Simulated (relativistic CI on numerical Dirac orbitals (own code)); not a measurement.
Calculated at this level of theory: Dirac-Coulomb-Breit CI, KLI orbitals optimised for each configuration, model QED, unscaled Slater integrals (own radial code, finite nucleus).

The strongest absorption lines from the ground level of an ion, among the configurations computed and to levels below about 10600 eV (vacuum wavelength in Å, gf): 1.5429 (0.39), 1.7829 (0.069), 1.9858 (1.6), 2.0361 (0.16), 2.4717 (0.53), 5.2181 (0.9), 14.911 (0.56), 31.596 (0.016).

**Question.** Which ion is it?
A. Rf LXXXV
B. Rf LXXXIX
C. Og CI
D. Rf LXXXVII

**Answer.** D. Rf LXXXVII has 18 electrons and the ground level 3s2 3p6 1S_0; the strongest line goes to 3s2 3p5 4d 1P°_1. The pattern of lines fixes the number of electrons, and along that sequence the line energies rise steadily with the charge (about as its square where n changes within one kind of shell, about linearly where n is kept but much faster in heavy ions where fine structure, which grows about as Z⁴, sets the gap, and irregularly where shells cross), which fixes Z. Configurations outside the model, such as inner-shell arrays, can give stronger lines. At this charge energies of transitions that change n are usually good to better than 1 %, and those within a shell (Δn = 0) to a few per cent.

LS names give the leading component of a level, which can be under half, so a name can repeat, a term be missing and a line seem to break the LS rules.

Run time: the calculation behind this took 1.3 s of wall time on one thread of Intel Xeon 6975P-C (Granite Rapids). The host was shared with other jobs.
